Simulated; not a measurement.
Worked example: the barrier

An elementary step of C2H10OSi, closed shell (CH₆OSi ([CH3][SiH2][OH]) + CH₄ → C₂H₈Si (C[SiH2]C) + H₂O; bonds formed: Si1–C7, O2–H6; bonds broken: Si1–O2, H6–C7). “Start” is the structure reached by relaxing down from the saddle towards the reactants; PBE0-D4/def2-TZVP structures. The saddle:

Si1  (-0.804, 0.202, -0.316)
O2  (-0.177, 1.701, 0.631)
H3  (-0.971, 0.080, -1.792)
H4  (-2.201, 0.659, 0.046)
C5  (-0.676, -1.399, 0.652)
H6  (0.746, 1.202, 0.291)
C7  (1.356, 0.312, -0.780)
H8  (-0.407, 1.777, 1.566)
H9  (-1.644, -1.907, 0.648)
H10  (0.084, -2.078, 0.265)
H11  (-0.430, -1.188, 1.697)
H12  (1.360, -0.720, -1.133)
H13  (2.245, 0.393, -0.134)
H14  (1.518, 0.964, -1.642)
(Å)

Program: an electronic-structure code. Basis: def2-TZVPP and def2-QZVPP. Cores are frozen in the correlated methods.

Energies in eV:

| quantity | saddle | start |
| --- | --- | --- |
| Hartree–Fock, triple zeta (X = 3) | -12118.33103 | -12122.37777 |
| Hartree–Fock, quadruple zeta (X = 4) | -12118.79269 | -12122.85195 |
| MP2 correlation, X = 3 | -21.41267 | -20.45874 |
| MP2 correlation, X = 4 | -22.86962 | -21.90120 |
| CCSD(T) correlation, X = 3 | -23.53676 | -22.64771 |

Q: Work out the barrier at the basis limit: extrapolate Hartree–Fock as E(X) = E∞ + A exp(−7.88 √X) and the MP2 correlation as E(X) = E∞ + B X^−2.97 (the exponents that Neese and Valeev fitted for def2-TZVPP and QZVPP), then add CCSD(T) − MP2 in triple zeta.

A: Each step is linear, so take the differences first (saddle − start): Hartree–Fock 4.04674 (X = 3) and 4.05926 (X = 4); MP2 correlation -0.95393 and -0.96842; CCSD(T) correlation -0.88905.
Two points give E∞ = E(4) + w [E(4) − E(3)], with w = 1/(exp(7.88 (2 − √3)) − 1) = 0.1377 for Hartree–Fock and w = 1/((4/3)^2.97 − 1) = 0.7407 for the correlation.
Hartree–Fock: 4.05926 + 0.1377 × 0.01252 = 4.0610 eV.
MP2 correlation: -0.96842 + 0.7407 × (-0.01449) = -0.9792 eV.
CCSD(T) − MP2: -0.88905 − (-0.95393) = 0.0649 eV.
Sum: 4.0610 + (-0.9792) + 0.0649 = 3.1467 eV, or 72.56 kcal/mol. Plain CCSD(T) in triple zeta gives 3.1577 eV, so the larger basis shifts the result by -0.0110 eV.

No T1 diagnostic of these runs exceeds 0.011.

Labels in which every atom is bracketed show which atoms are joined, not bond orders.

For scale, one of the runs: CCSD(T)/def2-TZVPP, 275 basis functions, launched by `dft run in.yaml --threads 8 --pin off --events-out ev --progress --plain --max-ram 19148MiB`. The run took 110 s on 8 CPU threads of an Arm Neoverse V1 (shared host), with 7.6 GiB of host memory at its peak.
